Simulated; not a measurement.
Values are calculated unless marked as measured or tabulated.
All-electron atom: the tellurium ion Te4+ in [Kr] 4d9.75 5s2 6s0.25 (fractional occupations, a model configuration). Level of theory: scalar-relativistic Kohn-Sham, exchange-only LDA, spin-polarised, spherical densities, finite nucleus; open shells are filled with parallel spins first (spin-orbit coupling, left out, can overturn this in heavy ions); Fermi nuclear charge, rms radius 4.7423 fm (a radial shooting solver on a logarithmic mesh with Libxc functionals).

X-ray form factor f0, the Fourier transform of the density (f0(0) = 48):

| sin(theta)/lambda (1/angstrom) | f0 (electrons) |
|---|---|
| 0.05 | 47.461 |
| 0.1 | 45.995 |
| 0.15 | 43.912 |
| 0.2 | 41.480 |
| 0.25 | 38.889 |
| 0.3 | 36.287 |
| 0.4 | 31.457 |
| 0.5 | 27.416 |
| 0.6 | 24.204 |
| 0.8 | 19.797 |
| 1 | 16.977 |
| 1.25 | 14.199 |
| 1.5 | 11.698 |
| 2 | 7.915 |

The calculation behind this took 0.21 s on one thread (processor not recorded).
